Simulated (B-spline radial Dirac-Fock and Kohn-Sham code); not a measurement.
**Energy-loss ionisation edge M2 of Lu**

System: atomic lutetium, configuration 1s2 2s2 2p6 3s2 3p6 3d10 4s2 4p6 4d10 4f14 5s2 5p6 5d1 6s2. These are calculated numbers from a B-spline atomic structure program; the model is the first Born approximation with generalised oscillator strengths from a Dirac-Hartree-Slater potential (longitudinal and transverse terms; continuum final states only, so no white lines or fine structure). The edge is taken at 2264.0 eV (tabulated value).

Generalised oscillator strength df/dE of the whole subshell in 10⁻³ per eV, against momentum transfer:

| q (1/a₀) | 6 eV above | 30 eV above | 40 eV above | 250 eV above |
| --- | --- | --- | --- | --- |
| 0.0400 | 0.493 | 0.472 | 0.462 | 0.425 |
| 0.0695 | 0.493 | 0.472 | 0.462 | 0.425 |
| 0.121 | 0.493 | 0.472 | 0.463 | 0.425 |
| 0.210 | 0.492 | 0.472 | 0.463 | 0.425 |
| 0.365 | 0.492 | 0.473 | 0.464 | 0.426 |
| 0.634 | 0.489 | 0.475 | 0.467 | 0.427 |
| 1.10 | 0.483 | 0.480 | 0.474 | 0.432 |
| 1.91 | 0.463 | 0.494 | 0.494 | 0.447 |
| 3.33 | 0.409 | 0.525 | 0.540 | 0.485 |
| 5.78 | 0.299 | 0.544 | 0.583 | 0.544 |
| 10.0 | 0.172 | 0.397 | 0.436 | 0.463 |
| 17.5 | 0.0551 | 0.102 | 0.110 | 0.130 |
| 30.3 | 0.00330 | 0.00454 | 0.00476 | 0.00577 |

As q goes to zero the values tend to the optical oscillator strength. At 250 eV above the edge the largest value on this grid is at q = 5.78 per a₀; a free electron at rest would take up the loss of 2514 eV at q = 13.6 per a₀, where the Bethe ridge forms once the loss is well above the edge energy.
